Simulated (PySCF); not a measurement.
F3La, singlet, at a GFN2-xTB geometry (such geometries of metal compounds can be far from the true shape) (core potentials on La); HF/def2-SV(P) (PySCF).

Starting point, a job that works:

Input for PySCF:
```python
from pyscf import gto, scf

mol = gto.M(
    atom='''
La    0.03101627   -0.05651823   -0.13480663
F    -1.70864996   -0.89419144    0.33144867
F    -0.05107305    1.90142145   -0.45924858
F     1.56328666   -0.64928125    0.98157523
''',
    basis='def2-sv(p)',
    ecp={'La': 'def2-sv(p)'},
    verbose=4,
)

mf = scf.RHF(mol)
mf.kernel()
```

It converges to -329.39307 Eh.

Edit:
```diff
     ecp={'La': 'def2-sv(p)'},
+    max_memory=4,
 )
```

What happens when this is run?

max_memory was typed in GB, but PySCF reads MB. The program accepts it and gives the same energy as the correct input, -329.39307 Eh, so here the slip does no harm to the result, but the run is slower: roughly 4 s against 1 s on shared cores.

Edit:
```diff
 mf = scf.RHF(mol)
+mf.max_cycles = 200
+mf.conv_tol = 1e-2
 mf.kernel()
```

What does the program do after this edit?

mf.max_cycles is no attribute (max_cycle is), and conv_tol is loose. The run ends without an error and gives nearly the same energy, 3.5 µEh from the correct input's -329.39307 Eh.

Edit:
```diff
     ecp={'La': 'def2-sv(p)'},
+    charge=1,
 )
```

What does the program do after this edit?

The charge was typed as 1. The program stops before any SCF cycle: `RuntimeError: Electron number 37 and spin 0 are not consistent`.

Edit:
```diff
     ecp={'La': 'def2-sv(p)'},
+    unit='Bohr',
 )
```

What does the program do after this edit?

unit='Bohr' was typed over coordinates in ångström. The run ends without an error, but with the wrong result: -320.82694 Eh against -329.39307 Eh for the correct input (8.57 Eh). Signs: nuclear repulsion 222.17 Eh in place of 117.57 Eh.
